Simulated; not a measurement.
AlBCl2H2O (`B[O][Al]([Cl])[Cl]`). Total charge 0; spin multiplicity 1.

```xyz
7

B     0.745    1.171   -0.798
O     0.122    0.200   -0.121
Al   -0.652   -1.021    0.699
Cl   -2.649   -0.813    1.199
Cl    0.395   -2.731    1.211
H     0.744    1.143   -2.000
H     1.294    2.051   -0.191
```

Problem. What are the harmonic wavenumbers in cm⁻¹ at PBE0-D4/def2-TZVP (finite differences of forces, unscaled)? (Estimate.)

Solution. The calculation gave: 66, 75, 145, 147, 223, 224, 415, 632, 761, 1006, 1059, 1250, 1453, 2537, 2620.

Problem. Is this a minimum?

Solution. Yes, all 15 modes are real.

Problem. Give the ideal-gas thermochemistry at 298.15 K and 1 bar (rigid rotor, harmonic oscillator; point group C2v, symmetry number 2).

Solution. Zero-point energy 75.4 kJ/mol; H(298) − E = 97.3 kJ/mol; entropy 364.1 J/(mol·K), of which translation 169.2, rotation 113.8, vibration 81.0; G(298) − E = -11.3 kJ/mol. Modes under 100 cm⁻¹ are hindered rotations or soft bends, so the harmonic entropy is rough.

Problem. And at 400, 500, 600, 800 and 1000 K?

Solution. 
| T (K) | H − E (kJ/mol) | S (J/mol/K) | G − E (kJ/mol) |
| --- | --- | --- | --- |
| 400 | 107.8 | 394.3 | -49.9 |
| 500 | 119.0 | 419.3 | -90.6 |
| 600 | 131.0 | 441.1 | -133.7 |
| 800 | 156.4 | 477.7 | -225.7 |
| 1000 | 183.5 | 507.8 | -324.3 |

Problem. Rotational constants (cm⁻¹)?

Solution. 0.07276, 0.06926, 0.03582.

Wall-clock times of runs on this molecule (7 atoms): PBE0-D4/def2-TZVP relaxation, 31 s; PBE0-D4/def2-TZVP vibrational analysis, 2.4 min. They ran on 2 threads of Arm Neoverse V1. The hosts were shared with other jobs. The program was a development build.
